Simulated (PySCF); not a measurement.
Input of a run (PBE0/cc-pVDZ geometry optimisation, gas phase (PySCF 2.14.0)), started from GFN2-xTB:
```
{"job": {"xc": "PBE0", "basis": "cc-pVDZ", "grid": 1, "kind": "geom"}, "charge": 0, "multiplicity": 1}
O      1.089393     1.310156     1.880209
P      0.432448     1.032335     0.600920
C     -1.327840     0.678565     0.457131
C     -1.475910    -0.443757    -0.265396
C     -0.264747    -1.120526    -0.682346
C      0.866078    -0.520379    -0.269509
O      2.125523    -0.920672    -0.500221
H      0.675776     2.000329    -0.378129
H     -2.122591     1.291189     0.842171
H     -2.436855    -0.866231    -0.517259
H     -0.293659    -2.042439    -1.236968
H      2.733583    -0.399256     0.043370
```

Output (energies in Eh, forces in Eh/bohr):
```
step   0  E = -646.72928960  max force = 0.051555
step   1  E = -646.73399300  max force = 0.003704
step   2  E = -646.73409077  max force = 0.000558
step   3  E = -646.73410829  max force = 0.001140
step   4  E = -646.73411405  max force = 0.001279
step   5  E = -646.73413004  max force = 0.000639
step   6  E = -646.73413130  max force = 0.000517
step   7  E = -646.73413210  max force = 0.000358
optimisation converged
```

Q: Summarise the run.

A: The energy falls by 3.0 kcal/mol over 8 energy and gradient evaluations, the largest force component goes from 0.0516 to 3.6e-04 Eh/bohr, and the atoms move by 0.071 Å rms after alignment. The bond that changes most is O1=P2 (phosphoryl oxygen to phosphoryl phosphorus), which lengthens by 0.048 Å. Bonds longer at the end by more than 0.005 Å: 8 of 12; shorter: 0. Among the angles that change most is O1–P2–C3, from 123.0° to 126.8°. The energy never rose by more than 1e-6 Eh on the way. The first step brought 97 % of the lowering.

Q: What are the final bond lengths?

A: O1=P2 1.512 Å, P2–C3 1.802 Å, C3=C4 1.351 Å, C4–C5 1.470 Å, C5=C6 1.348 Å, C6–O7 1.338 Å, P2–C6 1.840 Å, P2–H8 1.437 Å, C3–H9 1.088 Å, C4–H10 1.094 Å, C5–H11 1.090 Å, O7–H12 0.971 Å. Numbering counts from 1 in the input's order; the species is `O=[P@@H]1C=CC=C1O`.

The run used 127 basis functions and 55 SCF cycles in all. The run took 28 s wall on one thread, Intel Xeon 6975P-C (x86_64), no GPU, on a shared host, and the process peaked at 0.59 GiB of memory.

No frequency check. One conformer, not necessarily the lowest.

Conformer computed: `[O:1]=[P@@H:2]1[CH:3]=[CH:4][CH:5]=[C:6]1[OH:7]`: H–O7–C6–C5 -165°.
